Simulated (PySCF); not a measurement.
Labels have come off several samples. The candidates:

A. `C/C=C(\F)C(=O)F`
B. SMILES F[C@@H]1C[C@]12CO[C@H]2F
C. SMILES C=C(F)/C(F)=C\OC
D. SMILES C=CC1(C=C)C[C@H]1C(=O)Cl

Spectrum 1. 1H NMR (500 MHz, computed): δ 6.69 (m, 1H), 4.98 (m, 1H), 4.80 (m, 1H), 3.83 (s, 3H). 13C{1H} NMR (computed): δ 167.7 (C), 149.9 (C), 145.6 (CH), 94.5 (CH2), 61.4 (CH3).

Spectrum 2. 1H NMR (500 MHz, computed): δ 6.80 (dqd, J = 21.5, 8.7, 3.6 Hz, 1H), 2.18 (dd, J = 8.7, 4.4 Hz, 3H). 13C{1H} NMR (computed): δ 157.6 (C, dd, J = 395.6, 37.8 Hz), 154.4 (C, dd, J = 317.3, 82.3 Hz), 137.6 (CH, dd, J = 12.5, 3.8 Hz), 14.4 (CH3, d, J = 4.0 Hz).

Spectrum 3. 1H NMR (500 MHz, computed): δ 6.09 (m, 1H), 5.90 (m, 1H), 5.70 (m, 1H), 5.66 (m, 1H), 5.63 (m, 1H), 5.57 (m, 1H), 2.30 (m, 1H), 1.96 (m, 1H), 1.23 (m, 1H). 13C{1H} NMR (computed): δ 178.7 (C), 149.1 (CH), 140.0 (CH), 132.2 (CH2), 124.1 (CH2), 47.6 (C), 41.0 (CH), 25.2 (CH2).

Spectrum 4. 1H NMR (500 MHz, computed): δ 6.11 (m, 1H), 5.01 (m, 1H), 4.99 (m, 1H), 4.62 (m, 1H), 1.24 (m, 1H), 0.98 (m, 1H). 13C{1H} NMR (computed): δ 120.2 (CH), 75.8 (CH), 73.0 (CH2), 31.4 (C), 15.0 (CH2).

- σ from GIAO-PBE0/pcSseg-1
- couplings computed with B3LYP/pcJ-1 (spin–dipole term left out of most H,H and C,H couplings)
- structure optimised with GFN2-xTB
- program: PySCF 2.14.0 with density-fitted response routines
- relativity neglected, averaged over atoms made equivalent by symmetry, fast rotation or ring inversion, in vacuum, a single conformation

Scale: 1H, 13C against TMS (reference shieldings calculated alike). Multiplet labels drop J under 1 Hz and among equivalent protons, and merge close values. Unscaled 3J(H,H) run several per cent high. Splittings of carbon signals by F and P are missing where no couplings were computed. Where no couplings were computed, multiplicities follow the n + 1 count of equivalent neighbours, and m marks all less simple cases (inequivalent or close neighbours, rings, F or P nearby). One-bond C–F couplings are unscaled and too large by tens of Hz. Shifts are as computed. Against solution values, carbons near 30 ppm lie about +3 ppm off and those near 130 ppm about +5 ppm; carbons on Cl a further +6 ppm. Of 1211 compounds with measured shifts, 218 miss one by over three times the rms of a fit or turn the order of signals round; such compounds aren't used in these exercises. Carbons bonded to Cl come out too deshielded.

Task: Which spectrum belongs to which compound?

Result: 1–C, 2–A, 3–D, 4–B.

- Spectrum 1 (C): 5 13C signals; δC 145.6 is an alkene carbon bearing oxygen; δC 61.4 is a methyl carbon bonded to O.
- Spectrum 2 (A): 4 13C signals; δC 154.4 is an α carbon of a C=C–C=O unit; δC 137.6 is a β carbon of a C=C–C=O unit.
- Spectrum 3 (D): 8 13C signals; δC 149.1 is an alkene CH; δC 140.0 is an alkene CH.
- Spectrum 4 (B): 5 13C signals; δC 120.2 is an sp3 CH bonded to F and O; δC 75.8 is a three-membered-ring carbon.

Wall-clock times: B3LYP/pcJ-1 indirect spin-spin coupling (11 atoms), 21 s; PBE0/pcSseg-1 NMR shielding (4 runs, 11 to 19 atoms), 8.9 to 49 s each. They ran on one thread of various AMD EPYC and Arm Neoverse processors (where recorded). Each time covers all that its run computed. Some hosts were shared with other jobs.
